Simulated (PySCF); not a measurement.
Run record: excited-state job, `CC(O[SiH2]C1CCCC1)=O`.

Method: TDDFT CAM-B3LYP/def2-SVPD, vertical, gas phase, core orbitals frozen in the response (PySCF 2.14.0, density-fitted response routines). Geometry: PBE0-D3(BJ)/def2-SVP. The input is one job of a driver script: a line of settings, then coordinates in Å.

Command:
```bash
OMP_NUM_THREADS=1 python probes_run.py task.json out
```

Input:
```
{"job": {"kind": "uv", "xc": "CAM-B3LYP", "basis": "def2-SVPD", "ip": true}, "charge": 0, "multiplicity": 1}
C      3.505442    -0.643802     1.043567
C      2.642149     0.560786     1.266406
O      3.032876     1.639792     1.636002
O      1.350109     0.326155     1.010781
Si     0.229826     1.615042     1.242491
C     -1.428287     0.854555     0.835689
C     -1.816696    -0.345885     1.707054
C     -3.320830    -0.523561     1.452546
C     -3.849719     0.874940     1.059597
C     -2.620123     1.801263     1.035233
H      4.550371    -0.403249     1.267716
H      3.406965    -0.980481     0.001137
H      3.158428    -1.468974     1.682630
H      0.575618     2.735744     0.324589
H      0.267399     2.051799     2.667280
H     -1.401158     0.532375    -0.222765
H     -1.639230    -0.102557     2.770031
H     -1.226759    -1.247000     1.483409
H     -3.839451    -0.941524     2.328384
H     -3.477839    -1.235922     0.627635
H     -4.320055     0.842631     0.064864
H     -4.618978     1.243414     1.754954
H     -2.522815     2.320254     2.005670
H     -2.687103     2.582523     0.262875
```

Problem. What does the run print?

Solution. 
```
coarse grid: 20080 points
cycle   1  E = -714.2735347986  dE =  1.438e+00  |g| = 9.757e-01  |ddm| = 8.247e+00
cycle   2  E = -714.1165569935  dE =  1.570e-01  |g| = 1.394e+00  |ddm| = 3.466e+00
cycle   3  E = -714.4623731683  dE = -3.458e-01  |g| = 1.600e-01  |ddm| = 2.184e+00
cycle   4  E = -714.4661761700  dE = -3.803e-03  |g| = 8.524e-02  |ddm| = 2.373e-01
cycle   5  E = -714.4674670255  dE = -1.291e-03  |g| = 1.583e-02  |ddm| = 1.137e-01
cycle   6  E = -714.4675220785  dE = -5.505e-05  |g| = 4.238e-03  |ddm| = 3.272e-02
cycle   7  E = -714.4675266014  dE = -4.523e-06  |g| = 1.140e-03  |ddm| = 1.157e-02
final grid: 188008 points
cycle   8  E = -714.5985537296  dE = -5.054e-05  |g| = 4.744e-03  |ddm| = 1.350e-01
cycle   9  E = -714.5985525493  dE =  1.180e-06  |g| = 5.523e-03  |ddm| = 1.857e-02
cycle  10  E = -714.5985593083  dE = -6.759e-06  |g| = 6.799e-04  |ddm| = 8.224e-03
cycle  11  E = -714.5985593720  dE = -6.363e-08  |g| = 3.796e-04  |ddm| = 1.329e-03
cycle  12  E = -714.5985593986  dE = -2.668e-08  |g| = 8.933e-05  |ddm| = 6.704e-04
cycle  13  E = -714.5985594003  dE = -1.624e-09  |g| = 2.378e-05  |ddm| = 1.526e-04
cycle  14  E = -714.5985594004  dE = -1.214e-10  |g| = 6.714e-06  |ddm| = 5.096e-05
converged SCF energy = -714.5985594004

Static polarisability (au): isotropic 112.094, principal 92.620 109.101 134.562

Singlet excitations
state   eV       nm        f      main configurations
  1   5.8621    211.5   0.00073   H->L+1 0.93
  2   7.6776    161.5   0.04032   H->L 0.70, H->L+2 0.18
  3   7.8789    157.4   0.00568   H-1->L 0.37, H-1->L+2 0.30, H-1->L+3 0.10
  4   8.1074    152.9   0.01779   H-1->L+2 0.47, H-1->L 0.36
  5   8.1724    151.7   0.10444   H-3->L+1 0.37, H-2->L+1 0.16
  6   8.2369    150.5   0.01045   H-3->L 0.20, H-9->L+1 0.11, H-3->L+2 0.11
  7   8.3156    149.1   0.00551   H-9->L+1 0.28, H-1->L+1 0.25, H-3->L 0.11
  8   8.5209    145.5   0.00021   H-2->L+2 0.38, H-2->L 0.18, H-3->L+2 0.13
  9   8.6536    143.3   0.01044   H-1->L+1 0.47, H-9->L+1 0.21
 10   8.6745    142.9   0.08849   H->L+2 0.37, H->L+3 0.22, H-3->L+1 0.10

Triplet excitations (Tamm-Dancoff, eV): 5.3514 6.2306 7.5400 7.5867
Vertical ionisation energy (delta-SCF) = 11.0596 eV
```

The SCF starts on a coarse grid where the log names one; the energy can jump when the final grid takes over, and dE then counts from the start density on the new grid. H and L stand for HOMO and LUMO; the number after each pair is its weight.

Problem. How does the lowest singlet excitation compare with the HOMO–LUMO gap?

Solution. HOMO -9.58 eV and LUMO 1.06 eV give a gap of 10.64 eV; S1 at 5.86 eV lies 4.78 eV below it.

Summary of the converged run: HOMO -9.58 eV, LUMO 1.06 eV; lowest singlet 5.86 eV; lowest triplet 5.35 eV (Tamm–Dancoff); mean polarisability 112.1 au.

Hardware: one thread, Arm Neoverse V1 (aarch64), shared host with 64 logical CPUs at a one-minute load of 37. Cost: 18 min of wall time (with the writing of density and orbital grids), 1.8 GiB resident at most.

One conformer stands for the species.
Labels such as C1 count atoms from 1, the log's own numbers from 0.
